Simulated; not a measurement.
Coupled-cluster diagnostics for the cluster Si4C5.

Geometry of the singlet (PBE0-D4/def2-SVP):

```xyz
9

Si   -2.0460    1.6157   -0.4606
Si   -0.4868    0.7162   -2.4051
Si   -1.4363    0.7804    1.9675
Si    2.3837   -1.8614    0.5409
C     1.1467   -0.5515    0.8876
C    -0.0726   -0.4663   -1.0992
C     0.1191    0.4221    1.1091
C    -0.6026    0.4665   -0.1369
C     0.9947   -1.1215   -0.4033
```

Correlated methods freeze 25 core orbitals. The structure comes from a short search, and lower isomers may exist.

Problem. Estimate the CCSD(T) correlation energy, the shares of MP2 and (T), T1 and the reference's ⟨S²⟩ for: charge 0, singlet, own geometry in def2-SVP; charge 1, doublet, vertical in def2-SVP; and the rough time on 4 threads of Intel Xeon Platinum 8488C on a shared host.

Solution. 
```csv
state,basis,correlation (eV),MP2 share (%),(T) share (%),T1,⟨S²⟩ (pure),wall time,remarks
"charge 0, singlet, own geometry",def2-SVP,-28.761,91.3,6.1,0.021,0.00 (0.00),21 s,"large T1 (0.021), restricted SCF unstable"
"charge 1, doublet, vertical",def2-SVP,-28.005,90.3,6.2,0.032,0.97 (0.75),56 s,spin-contaminated (⟨S²⟩ 0.97)
```
Customary marks for T1 are 0.02 (closed shells), 0.045 (open shells) and about 0.05 (3d metals). T1 exceeds 0.02 in 2 of 2 rows and 0.045 in 0; the higher it lies, the less the single-reference result can be trusted.
